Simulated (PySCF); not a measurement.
## Correlation energy of Kr³¹⁺ (krypton, charge +31)

[He] 2s2 2p1, 2P determinant. Calculation: PySCF 2.14, in an even-tempered Gaussian basis (17 s from 9.3 bohr⁻², ratio 2.5; 10 p from 12 bohr⁻², ratio 2.5; 5 d from 49 bohr⁻², ratio 2.7; 4 f from 73 bohr⁻², ratio 2.7); the spin-free X2C one-electron Hamiltonian (Gaussian nucleus). Frozen: nothing; 5 electrons correlated; the 11 highest virtual orbitals of each spin left out.

```
  level  correlation energy (mhartree)
   CCSD                        -301.70
    (T)                          -0.76
CCSD(T)                        -302.46
```

Diagnostics: T1 = 0.00043, D1 = 0.0010, largest double amplitude 0.087.

Is a single reference adequate?

Mostly. T1 lies below 0.03, but a double amplitude of this size points to a near-degeneracy that CCSD handles and MP2 describes poorly.

At this charge the one-electron X2C treatment keeps the bare 1/r₁₂, with no two-electron picture change or Breit term. That inflates the 1s pair energies well beyond their four-component values; and a scalar Hamiltonian misses the large spin-orbit splitting of the p shells, which matters for ns² → np² pairs.
